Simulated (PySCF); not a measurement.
**Magnetisability: `OC[C@@H](F)Br`, C2H4BrFO**

Geometry:
```csv
atom,x (Å),y (Å),z (Å)
O1,-1.596,-0.069,0.074
C2,-0.333,-0.531,0.411
C3,0.780,0.307,-0.176
F4,0.650,0.305,-1.531
Br5,0.719,2.146,0.449
H6,-1.621,0.042,-0.884
H7,-0.245,-0.536,1.508
H8,-0.150,-1.569,0.058
H9,1.778,-0.071,0.091
```

The calculation used GIAO wB97X/pcSseg-1 magnetisability, rotational g tensor and spin-rotation constants, non-relativistic, gas phase (PySCF 2.14.0). Geometry: PBE0-D3(BJ)/def2-SVP.

The calculation is non-relativistic, which matters for the atoms heavier than Zn.

Problem. What are the magnetisability and the molar susceptibility?

Solution. Isotropic -1045 × 10⁻³⁰ J/T², or -62.9 × 10⁻⁶ cm³/mol; principal values -1103, -1056, -976 × 10⁻³⁰ J/T², anisotropy 111 × 10⁻³⁰ J/T² (root of half the summed squared differences of the principal values). The susceptibility is in cgs units.

Problem. Split it along the inertial axes a, b, c into diamagnetic and paramagnetic parts about the centre of mass, with the quadrupole moment.

Solution. 
| axis | χ (10⁻⁶ cm³/mol) | diamagnetic (10⁻⁶ cm³/mol) | paramagnetic (10⁻⁶ cm³/mol) | summed x² of all electrons (Å²) | quadrupole Θ (D Å) |
| --- | --- | --- | --- | --- | --- |
| a | -63.3 | -296.3 | 233.0 | 122.2 | +1.34 |
| b | -62.2 | -615.1 | 552.8 | 47.0 | -6.47 |
| c | -63.2 | -717.9 | 654.7 | 22.8 | +5.13 |

Anisotropies 2χaa − χbb − χcc = -1.2 and 2χbb − χaa − χcc = +2.0 × 10⁻⁶ cm³/mol. Θ is traceless in Buckingham's convention.

Problem. And the rotational g tensor?

Solution. 
```csv
axis,rotational constant (GHz),g,nuclear part,electronic part
a,5.1763,-0.0263,0.5403,-0.5666
b,2.0311,-0.0069,0.5206,-0.5275
c,1.6826,-0.0104,0.5071,-0.5175
```
Asymmetric top; isotopes 79Br, 12C, 19F, 1H, 16O; no vibrational averaging.

Cost: the PySCF run behind this (9 atoms in its input) needed 29 s on one thread of Arm Neoverse N1, with a peak memory of 0.73 GiB. The host was shared with other jobs, which can slow a run.
